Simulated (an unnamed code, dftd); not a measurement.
Species: CH5OSi, charge 0, doublet. CH5OSi (SMILES O[CH][SiH3], doublet).
B3LYP-D3(BJ)/def2-TZVP minimum from the unnamed code:
```
C
O 1 1.3683
H 2 0.9640 1 110.60
H 1 1.0850 2 116.50 3 0.00
Si 1 1.8428 4 124.41 2 -180.00
H 5 1.4815 1 106.66 4 0.00
H 5 1.4855 6 109.49 1 121.41
H 5 1.4855 6 109.49 7 117.17
```
Charge 0, spin multiplicity 2.

Property: atomisation energy (electronic, to ground-state atoms), in kcal/mol. Radicals and triplets start from unrestricted determinants; spin-orbit coupling is neglected. CBS(X,Y): correlation extrapolated as X^-3, Hartree-Fock from the larger set. A bracket is a step between two methods taken in the basis named. Functionals run without relativity, which enters their misses. Double hybrids freeze cores in their MP2 part. '+ core + X2C': CCSD(T) terms for core correlation (cc-pwCVTZ, 1s frozen past Ne) and scalar relativity (cc-pVTZ-DK). For partners of very few electrons the exact lower level stands in for a higher one.

Compared with CCSD(T)/CBS(cc-pV(T+d)Z,cc-pV(Q+d)Z) + [CCSDT(Q) - CCSD(T)]/cc-pV(D+d)Z + core + X2C (unnamed code).

Question: Rank these levels by how close they come to it, closest first: PBE0/def2-TZVPD (unnamed code); wB97M-V/def2-TZVPD (unnamed code); B2PLYP/def2-TZVPD (unnamed code).

Answer: wB97M-V/def2-TZVPD (623.4 kcal/mol, difference 0.1), PBE0/def2-TZVPD (617.7 kcal/mol, difference -5.6), B2PLYP/def2-TZVPD (613.2 kcal/mol, difference -10.1)
